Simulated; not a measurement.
Results of a calculation; reference values are marked as such.
The polonium ion Po+, 83 electrons, occupied as [Xe] 4f14 5d10 6s1.5 6p3 7s0.5 (fractional occupations, a model configuration). Level of theory: Dirac Kohn-Sham, BP86, spin-unpolarised, spherical densities, point nucleus; open shells fill j = l - 1/2 first (a radial shooting solver on a logarithmic mesh with Libxc functionals).

Normalised radial functions P(r) = r R(r) (large component), r in bohr:

r           6p3/2
0.001338   0.0011
0.001583   0.0015
0.001858   0.0020
0.00218    0.0026
0.002559   0.0035
0.003027   0.0047
0.003552   0.0063
0.004168   0.0083
0.004891   0.0109
0.005786   0.0145
0.00679    0.0188
0.007968   0.0242
0.009351   0.0308
0.01106    0.0393
0.01298    0.0489
0.01523    0.0598
0.01788    0.0718
0.02115    0.0846
0.02482    0.0959
0.02912    0.1046
0.03417    0.1082
0.04043    0.1036
0.04744    0.0883
0.05567    0.0603
0.06533    0.0195
0.07728   -0.0338
0.09069   -0.0868
0.1064    -0.1304
0.1249    -0.1505
0.1477    -0.1326
0.1734    -0.0734
0.2035     0.0186
0.2388     0.1199
0.2824     0.1988
0.3315     0.2129
0.389      0.1497
0.4565     0.0193
0.54      -0.1489
0.6336    -0.2827
0.7436    -0.3392
0.8726    -0.2894
1.032     -0.1273
1.211      0.0952
1.422      0.3322
1.668      0.5338
1.973      0.6678
2.316      0.7044
2.718      0.6567
3.189      0.5471
3.772      0.4007
4.427      0.2647
5.195      0.1544
6.097      0.0782
7.212      0.0319
8.463      0.0110
9.932      0.0030
11.65      0.0006
13.79      0.0001
16.18      0.0000

6p3/2: eigenvalue -13.697 eV, 4 radial nodes at r = 0.0697, 0.198, 0.466, 1.14 bohr, <r> = 2.66 bohr, 90 % of the charge inside 3.91 bohr.

Cost: the run behind this took 0.26 s of wall time on one thread (processor not recorded).
